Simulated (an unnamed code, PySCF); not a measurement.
Gas-phase reaction (SMILES): C[Si](C)(F)F [difluoro(dimethyl)silane] + Cl (HCl) -> C[Si](F)(F)Cl + C (CH4); hydrogen chloride cleaves one Si-C bond, a model of a ligand-exchange step.

Each molecule is optimised on its own at B3LYP-D3(BJ)/def2-TZVP (unnamed code). Valence correlation only, unless marked. Spin-orbit coupling is left out. No relativistic terms. Basis-set limits of correlation are two-point, X^-3; Hartree-Fock from the larger set. [CCSD(T)-MP2]/basis is that difference in the basis named. Thermal terms are rigid-rotor harmonic-oscillator values from B3LYP-D3(BJ) frequencies (unnamed code or PySCF) at 298.15 K and 1 atm. 1 Eh = 627.5095 kcal/mol.

| species | E, RI-MP2/CBS(aug-cc-pV(T+d)Z,aug-cc-pV(Q+d)Z)+[CCSD(T)-MP2]/aug-cc-pV(T+d)Z (unnamed code) (Eh) | E, PBE0-D4/def2-TZVPD (unnamed code + dftd4) (Eh) | H - E (Eh) |
|---|---|---|---|
| C[Si](C)(F)F | -568.55400 | -568.89965 | 0.08775 |
| Cl (HCl) | -460.37874 | -460.66608 | 0.01000 |
| C[Si](F)(F)Cl | -988.50974 | -989.12868 | 0.05226 |
| C (CH4) | -40.46129 | -40.47492 | 0.04840 |

Q: Work out ΔE and ΔH at 298.15 K at the first level, then ΔH at the second.

A: 
1. ΔE = [(-988.50974) + (-40.46129)] - [(-568.55400) + (-460.37874)] = -0.03829 Eh = -24.0 kcal/mol at RI-MP2/CBS(aug-cc-pV(T+d)Z,aug-cc-pV(Q+d)Z)+[CCSD(T)-MP2]/aug-cc-pV(T+d)Z.
2. The terms H - E add up to 0.00291 Eh, so ΔH = (-0.03829 + (0.00291))×627.5095 = -22.2 kcal/mol.
3. At PBE0-D4/def2-TZVPD the same steps give ΔE = -23.8 and ΔH = -21.9 kcal/mol, a shift of +0.3 from the first level.
4. These values are not checked against measurement here, since the tables used lack a sound gas-phase enthalpy of formation for at least one species.
